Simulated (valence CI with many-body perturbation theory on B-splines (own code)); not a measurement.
## E1 transitions of Mt95+

Method: configuration interaction combined with many-body perturbation theory (CI+MBPT): four valence electrons over a frozen Dirac-Fock core [Ne], a basis of 11 s, 11 p, 10 d, 8 f, 5 g, 2 h functions for each j, with the one-electron correlation potential Σ1 (screened to all orders), the two-electron term Σ2, the three-electron term Σ3, Breit, model QED; selected single and double excitations, second order for the rest, scaled by the run's own slope (own B-spline code, finite nucleus).

The last digits are not significant, and no measured levels were compared; by estimate large intervals hold to a few tenths of a per cent, small ones and those within an open d or f shell to about a per cent. Among the levels kept, up to 700 cm⁻¹ of a level comes from second order outside the variational space, and about a tenth of that is noise between levels of different J, which matters for small intervals.

Lines 51 to 100 of 522 in falling wavelength, among levels below 73576 × 10³ cm⁻¹, chosen from the strongest by gf and those to the six lowest levels. Wavelengths and rates use the calculated energies. Electric multipoles are in the length gauge with retardation, E1 and E2 with the static RPA response of the core. Weak lines are less certain than strong ones. Lines between different terms over intervals too small for the method are left out, as are lines whose strength nearly cancels. The highest levels of a list are the least certain.

Levels are named by their leading jj configuration (3d3/2^4 stands for four electrons in 3d with j = 3/2), which in mixed levels can hold well under half, so a name can repeat and another be missing. Letters in brackets count levels of one name in rising energy.

| λ vac (Å) | Upper | Lower | A (s⁻¹) | log gf | Branch % |
| --- | --- | --- | --- | --- | --- |
| 15.48 | (3s 3p1/2 3d3/2 3d5/2) J=3 [d] | (3s 3p1/2 3p3/2 3d3/2) J=2 [f] | 8.63e+11 | -0.66 | 0.5 |
| 15.27 | (3p1/2^2 3d5/2^2) J=4 | (3s 3p1/2 3d3/2 3d5/2) J=3 [c] | 4.89e+11 | -0.81 | 9.8 |
| 14.99 | (3s 3p1/2 3d5/2^2) J=3 [b] | (3s 3p1/2 3p3/2 3d5/2) J=2 [d] | 1.65e+12 | -0.41 | 20.8 |
| 14.82 | (3s 3p1/2 3d3/2 3d5/2) J=4 [c] | (3s 3p1/2 3p3/2 3d3/2) J=3 [c] | 8.69e+11 | -0.59 | 9.1 |
| 14.78 | (3s 3p1/2 3d5/2^2) J=4 [a] | (3s 3p1/2 3p3/2 3d5/2) J=3 [b] | 3.33e+11 | -1.01 | 5.9 |
| 14.77 | (3s 3p1/2^2 3d5/2) J=3 | (3s^2 3p1/2 3d3/2) J=2 | 6.68e+10 | -1.82 | 2.6 |
| 14.73 | (3s 3p1/2 3d5/2^2) J=5 | (3s 3p1/2 3p3/2 3d5/2) J=4 [c] | 1.46e+12 | -0.28 | 30.6 |
| 14.73 | (3s 3p1/2 3d5/2^2) J=3 [a] | (3s 3p1/2 3p3/2 3d5/2) J=2 [c] | 5.43e+11 | -0.91 | 9.8 |
| 14.72 | (3s 3p1/2 3d3/2 3d5/2) J=3 [b] | (3s 3p1/2 3p3/2 3d3/2) J=3 [b] | 4.20e+11 | -1.02 | 5.5 |
| 14.70 | (3s 3p1/2 3d5/2^2) J=4 [b] | (3s 3p1/2 3p3/2 3d5/2) J=3 [d] | 1.82e+12 | -0.27 | 32.6 |
| 14.66 | (3s^2 3d5/2^2) J=2 | (3s^2 3p3/2 3d5/2) J=1 | 1.46e+12 | -0.63 | 24.5 |
| 14.65 | (3s 3p1/2 3d5/2^2) J=3 [b] | (3s 3p1/2 3p3/2 3d5/2) J=3 [d] | 9.15e+11 | -0.69 | 11.5 |
| 14.65 | (3s 3p3/2^2 3d5/2) J=1 [a] | (3s 3p3/2^3) J=2 | 1.56e+12 | -0.82 | 2.2 |
| 14.63 | (3s^2 3d5/2^2) J=4 | (3s^2 3p3/2 3d5/2) J=3 | 3.90e+12 | 0.05 | 71.5 |
| 14.61 | (3s 3p3/2^2 3d5/2) J=3 [a] | (3s 3p3/2^3) J=2 | 9.21e+11 | -0.69 | 1.6 |
| 14.61 | (3s 3p1/2 3d3/2 3d5/2) J=4 [c] | (3s 3p1/2 3p3/2 3d3/2) J=3 [b] | 1.02e+12 | -0.53 | 10.7 |
| 14.60 | (3s 3p1/2 3d5/2^2) J=3 [b] | (3s 3p1/2 3p3/2 3d5/2) J=2 [c] | 1.30e+12 | -0.54 | 16.4 |
| 14.60 | (3s 3p1/2 3p3/2 3d5/2) J=2 [b] | (3s 3p1/2 3p3/2^2) J=2 [b] | 7.78e+11 | -0.91 | 3.9 |
| 14.59 | (3s 3p1/2 3d3/2 3d5/2) J=1 [b] | (3s 3p1/2 3p3/2 3d3/2) J=1 [c] | 9.58e+11 | -1.04 | 17.2 |
| 14.55 | (3p1/2^2 3d5/2^2) J=2 | (3p1/2^2 3p3/2 3d5/2) J=1 | 8.82e+11 | -0.85 | 15.8 |
| 14.52 | (3s 3p1/2 3d5/2^2) J=2 [b] | (3s 3p1/2 3p3/2 3d5/2) J=1 [c] | 8.17e+11 | -0.89 | 11.4 |
| 14.50 | (3s 3p1/2 3d5/2^2) J=4 [a] | (3s 3p1/2 3p3/2 3d5/2) J=3 [a] | 3.09e+12 | -0.06 | 54.5 |
| 14.50 | (3p1/2^2 3d3/2 3d5/2) J=4 | (3p1/2^2 3p3/2 3d3/2) J=3 | 1.63e+12 | -0.34 | 55.6 |
| 14.49 | (3s 3p1/2 3d5/2^2) J=1 [a] | (3s 3p1/2 3p3/2 3d5/2) J=1 [c] | 9.69e+11 | -1.04 | 13.2 |
| 14.48 | (3p1/2^2 3d5/2^2) J=4 | (3p1/2^2 3p3/2 3d5/2) J=3 | 2.10e+12 | -0.23 | 42.0 |
| 14.48 | (3s 3p1/2 3d3/2 3d5/2) J=2 [d] | (3s 3p1/2 3p3/2 3d3/2) J=1 [d] | 1.25e+12 | -0.71 | 0.7 |
| 14.48 | (3s^2 3d3/2 3d5/2) J=3 | (3s^2 3p3/2 3d3/2) J=2 | 2.56e+12 | -0.25 | 1.2 |
| 14.47 | (3s^2 3p3/2 3d5/2) J=2 | (3s^2 3p3/2^2) J=2 | 1.80e+12 | -0.55 | 80.7 |
| 14.47 | (3s 3p1/2 3p3/2 3d5/2) J=3 [c] | (3s 3p1/2 3p3/2^2) J=2 [b] | 5.66e+11 | -0.91 | 0.9 |
| 14.46 | (3s 3p1/2 3d5/2^2) J=2 [a] | (3s 3p1/2 3p3/2 3d5/2) J=1 [a] | 8.06e+11 | -0.90 | 13.8 |
| 14.44 | (3s 3p1/2 3d5/2^2) J=5 | (3s 3p1/2 3p3/2 3d5/2) J=4 [b] | 1.82e+12 | -0.20 | 38.2 |
| 14.43 | (3s 3p1/2 3d3/2 3d5/2) J=3 [a] | (3s 3p1/2 3p3/2 3d3/2) J=3 [a] | 4.36e+11 | -1.02 | 12.3 |
| 14.41 | (3s 3p1/2 3d3/2 3d5/2) J=3 [b] | (3s 3p1/2 3p3/2 3d3/2) J=2 [c] | 1.16e+12 | -0.60 | 15.2 |
| 14.41 | (3p1/2^2 3d3/2 3d5/2) J=3 | (3p1/2^2 3p3/2 3d3/2) J=2 | 1.06e+12 | -0.64 | 37.9 |
| 14.40 | (3s 3p3/2^2 3d5/2) J=1 [b] | (3s 3p3/2^3) J=1 | 3.18e+12 | -0.53 | 1.7 |
| 14.37 | (3s^2 3p1/2 3d5/2) J=2 | (3s^2 3p1/2 3p3/2) J=2 | 3.37e+11 | -1.28 | 11.4 |
| 14.35 | (3p1/2^2 3p3/2 3d5/2) J=2 | (3s 3p1/2 3p3/2 3d3/2) J=2 [b] | 1.19e+12 | -0.74 | 4.5 |
| 14.34 | (3s 3p1/2^2 3d5/2) J=2 | (3s^2 3p1/2 3d3/2) J=2 | 4.36e+09 | -3.17 | 0.2 |
| 14.33 | (3s 3p1/2 3p3/2 3d5/2) J=3 [b] | (3s 3p1/2 3p3/2^2) J=3 | 1.88e+12 | -0.39 | 13.6 |
| 14.33 | (3s^2 3d5/2^2) J=2 | (3s^2 3p3/2 3d5/2) J=3 | 7.42e+11 | -0.94 | 12.4 |
| 14.32 | (3s 3p1/2 3d3/2 3d5/2) J=3 [d] | (3s 3p1/2 3p3/2 3d3/2) J=2 [e] | 1.40e+12 | -0.52 | 0.8 |
| 14.31 | (3s 3p1/2 3p3/2 3d5/2) J=2 [a] | (3s 3p1/2 3p3/2^2) J=2 [a] | 1.75e+12 | -0.57 | 12.1 |
| 14.30 | (3s 3p1/2 3d3/2 3d5/2) J=3 [c] | (3s 3p1/2 3p3/2 3d3/2) J=2 [d] | 2.61e+12 | -0.25 | 1.9 |
| 14.29 | (3s^2 3p1/2 3d5/2) J=3 | (3s^2 3p1/2 3p3/2) J=2 | 2.49e+12 | -0.27 | 100.0 |
| 14.28 | (3s 3p1/2 3d3/2 3d5/2) J=4 [a] | (3s 3p1/2 3p3/2 3d3/2) J=3 [a] | 1.11e+12 | -0.51 | 8.8 |
| 14.27 | (3s 3p1/2^2 3d5/2) J=2 | (3s 3p1/2^2 3p3/2) J=1 | 1.68e+12 | -0.59 | 62.0 |
| 14.25 | (3s^2 3d3/2 3d5/2) J=2 | (3s^2 3p3/2 3d3/2) J=2 | 1.05e+12 | -0.80 | 0.5 |
| 14.25 | (3s 3p1/2 3d5/2^2) J=1 [b] | (3s 3p1/2 3p3/2 3d5/2) J=2 [d] | 1.81e+12 | -0.78 | 24.1 |
| 14.25 | (3p1/2^2 3d3/2 3d5/2) J=2 | (3p1/2^2 3p3/2 3d3/2) J=1 | 1.25e+12 | -0.72 | 42.8 |
| 14.25 | (3s 3p1/2 3d5/2^2) J=4 [b] | (3s 3p1/2 3p3/2 3d5/2) J=4 [c] | 1.01e+12 | -0.56 | 18.0 |

Time and hardware: the calculation behind this took 3.5 min on one thread of Arm Neoverse N1. The host was shared, so the time is rough.
